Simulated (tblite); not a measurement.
Compound: C3H12N2Si3.
SMILES with atom numbers: `[CH3:1][Si@:2]([C:3]#[N:4])([CH2:5][SiH3:6])[NH:7][SiH3:8]` (hydrogens: H9, H10, H11 on C1; H12, H13 on C5; H14, H15, H16 on Si6; H17 on N7; H18, H19, H20 on Si8)

Computed with GFN2-xTB (tblite), gas phase: L-BFGS steps from a force-field or distance-geometry start until the largest atomic force falls under 0.01 eV/Å.

Step 6: E = -640.6275 eV
```
atom  x, y, z in Å  |  force x, y, z in eV/Å
C1      0.3528   -2.2581    0.3498    0.010  -0.261   0.151
Si2    -0.1973   -0.5880   -0.3304    0.254  -0.054  -0.132
C3     -1.4346   -0.8652   -1.7145    0.100  -0.066   0.069
N4     -2.1909   -0.9535   -2.5696    0.009  -0.168  -0.114
C5      1.3035    0.2976   -1.0730    0.098  -0.046  -0.341
Si6     2.3368    1.1331    0.2830   -0.049  -0.046  -0.116
N7     -0.9823    0.4631    0.7994    0.139  -0.194  -0.025
Si8    -2.4768    1.1516    0.2619    0.048   0.023   0.022
H9     -0.4685   -2.8956    0.6434   -0.253  -0.059   0.023
H10     0.9768   -2.1437    1.2292    0.106   0.082  -0.029
H11     0.9194   -2.8052   -0.3976    0.058   0.048   0.004
H12     1.0055    0.9917   -1.8556   -0.151   0.320   0.198
H13     1.9036   -0.4122   -1.6307    0.219  -0.307   0.126
H14     3.7580    0.8912    0.0271   -0.004   0.082   0.039
H15     1.9731    0.5563    1.5875    0.156   0.027   0.006
H16     1.9900    2.5526    0.3050    0.089   0.089   0.035
H17    -0.3746    0.9784    1.4152   -0.187  -0.053   0.024
H18    -2.2350    1.4414   -1.1325   -0.276   0.321  -0.395
H19    -3.4446    0.0884    0.4368   -0.269  -0.047   0.064
H20    -2.7202    2.3869    0.9530   -0.098   0.308   0.392
```

Step 7: E = -640.6640 eV
```
atom  x, y, z in Å  |  force x, y, z in eV/Å
C1      0.3553   -2.2655    0.3556   -0.052  -0.248   0.112
Si2    -0.1954   -0.5908   -0.3444    0.289  -0.111   0.144
C3     -1.4342   -0.8842   -1.7186   -0.006  -0.037  -0.076
N4     -2.1849   -0.9698   -2.5800    0.072  -0.156  -0.009
C5      1.3041    0.3040   -1.0800    0.135  -0.079  -0.109
Si6     2.3438    1.1331    0.2817    0.019  -0.010  -0.183
N7     -0.9870    0.4691    0.7769   -0.029  -0.181  -0.136
Si8    -2.4935    1.1653    0.2593    0.177  -0.041   0.026
H9     -0.4697   -2.9062    0.6506   -0.146   0.061  -0.034
H10     0.9810   -2.1591    1.2387    0.043   0.121  -0.127
H11     0.9204   -2.8174   -0.3938    0.020   0.092   0.069
H12     1.0128    0.9940   -1.8620   -0.208   0.431   0.110
H13     1.9041   -0.4040   -1.6309    0.320  -0.420   0.035
H14     3.7763    0.8959    0.0306   -0.170   0.100   0.046
H15     1.9863    0.5630    1.5891    0.136  -0.003   0.010
H16     1.9917    2.5542    0.3085    0.110   0.044   0.023
H17    -0.3944    0.9682    1.4186   -0.128  -0.054   0.020
H18    -2.2522    1.4776   -1.1397   -0.320   0.242  -0.220
H19    -3.4529    0.0844    0.4486   -0.177   0.111   0.013
H20    -2.7168    2.3991    0.9785   -0.085   0.138   0.288
```

Step 8: E = -640.7034 eV
```
atom  x, y, z in Å  |  force x, y, z in eV/Å
C1      0.3569   -2.2779    0.3636   -0.101  -0.123   0.028
Si2    -0.1878   -0.5961   -0.3569    0.222  -0.179   0.301
C3     -1.4328   -0.9048   -1.7236   -0.037  -0.003  -0.155
N4     -2.1773   -0.9904   -2.5914    0.126  -0.141   0.093
C5      1.3079    0.3088   -1.0909    0.168  -0.109   0.069
Si6     2.3506    1.1331    0.2770    0.063   0.039  -0.178
N7     -0.9923    0.4710    0.7507   -0.079  -0.055  -0.096
Si8    -2.5074    1.1799    0.2571    0.197  -0.035   0.000
H9     -0.4751   -2.9166    0.6577   -0.031   0.146  -0.069
H10     0.9868   -2.1725    1.2463   -0.019   0.124  -0.176
H11     0.9223   -2.8284   -0.3887   -0.012   0.079   0.113
H12     1.0161    1.0052   -1.8657   -0.188   0.383   0.069
H13     1.9111   -0.4040   -1.6299    0.326  -0.385  -0.050
H14     3.7924    0.9029    0.0350   -0.279   0.106   0.035
H15     2.0032    0.5698    1.5908    0.115  -0.022  -0.016
H16     1.9960    2.5568    0.3126    0.124  -0.011   0.004
H17    -0.4178    0.9566    1.4228   -0.144  -0.139  -0.083
H18    -2.2774    1.5205   -1.1516   -0.354   0.139   0.038
H19    -3.4655    0.0827    0.4611   -0.048   0.305  -0.047
H20    -2.7150    2.4141    1.0111   -0.047  -0.118   0.120
```

Step 9: E = -640.7368 eV
```
atom  x, y, z in Å  |  force x, y, z in eV/Å
C1      0.3566   -2.2901    0.3708   -0.103   0.037  -0.053
Si2    -0.1769   -0.6041   -0.3625    0.075  -0.151   0.276
C3     -1.4299   -0.9199   -1.7279    0.025   0.023  -0.123
N4     -2.1700   -1.0096   -2.5995    0.141  -0.126   0.139
C5      1.3151    0.3094   -1.1024    0.152  -0.122   0.149
Si6     2.3553    1.1338    0.2701    0.053   0.061  -0.105
N7     -0.9955    0.4694    0.7310   -0.154  -0.011  -0.134
Si8    -2.5139    1.1912    0.2555    0.146  -0.004  -0.024
H9     -0.4828   -2.9224    0.6620    0.046   0.162  -0.068
H10     0.9919   -2.1790    1.2487   -0.061   0.092  -0.149
H11     0.9242   -2.8348   -0.3833   -0.028   0.016   0.113
H12     1.0140    1.0223   -1.8640   -0.092   0.174   0.094
H13     1.9236   -0.4131   -1.6285    0.232  -0.207  -0.107
H14     3.7993    0.9106    0.0390   -0.269   0.096   0.009
H15     2.0191    0.5747    1.5913    0.096  -0.023  -0.058
H16     2.0024    2.5591    0.3159    0.119  -0.041  -0.015
H17    -0.4391    0.9450    1.4241   -0.078  -0.148  -0.078
H18    -2.3051    1.5566   -1.1624   -0.348   0.054   0.243
H19    -3.4780    0.0873    0.4697    0.051   0.432  -0.087
H20    -2.7153    2.4243    1.0398   -0.003  -0.314  -0.021
```

Task: Estimate the geometry and energy of step 10. (The exact step hangs on the optimiser's Hessian estimate; all steps are aligned on step 9, rigid shifts and turns removed.)

Result: E = -640.7644 eV, largest force 0.478 eV/Å
```
atom  x, y, z in Å  |  force x, y, z in eV/Å
C1      0.3548   -2.2994    0.3757   -0.060   0.155  -0.096
Si2    -0.1667   -0.6131   -0.3622   -0.046  -0.060   0.088
C3     -1.4252   -0.9311   -1.7318    0.130   0.040  -0.023
N4     -2.1628   -1.0276   -2.6045    0.122  -0.111   0.133
C5      1.3241    0.3071   -1.1111    0.089  -0.119   0.154
Si6     2.3597    1.1356    0.2631   -0.014   0.049  -0.013
N7     -1.0005    0.4667    0.7128   -0.084   0.037  -0.057
Si8    -2.5161    1.2001    0.2539    0.021   0.049  -0.047
H9     -0.4891   -2.9242    0.6642    0.056   0.126  -0.042
H10     0.9949   -2.1818    1.2476   -0.072   0.060  -0.075
H11     0.9253   -2.8394   -0.3771   -0.029  -0.052   0.072
H12     1.0105    1.0389   -1.8591    0.025  -0.089   0.159
H13     1.9381   -0.4246   -1.6288    0.100   0.006  -0.122
H14     3.7995    0.9187    0.0423   -0.160   0.076  -0.028
H15     2.0340    0.5782    1.5902    0.077  -0.019  -0.092
H16     2.0101    2.5605    0.3182    0.099  -0.032  -0.031
H17    -0.4576    0.9330    1.4238   -0.059  -0.175  -0.104
H18    -2.3345    1.5867   -1.1672   -0.311   0.003   0.329
H19    -3.4876    0.0995    0.4746    0.082   0.459  -0.105
H20    -2.7160    2.4268    1.0628    0.033  -0.402  -0.098
```

The energy changes by -0.0275 eV. The first-order estimate −F·Δx gives -0.0381 eV and the mean of the old and new forces, exact on a quadratic surface, -0.0275 eV. The step makes an angle of 63° with the force vector and moves no atom by more than 0.042 Å.

The cost below is that of the whole relaxation. On one thread, Intel Xeon at 2.50 GHz (x86_64), no GPU, shared host with 64 logical CPUs at a one-minute load of 63, this took 9.7 s.
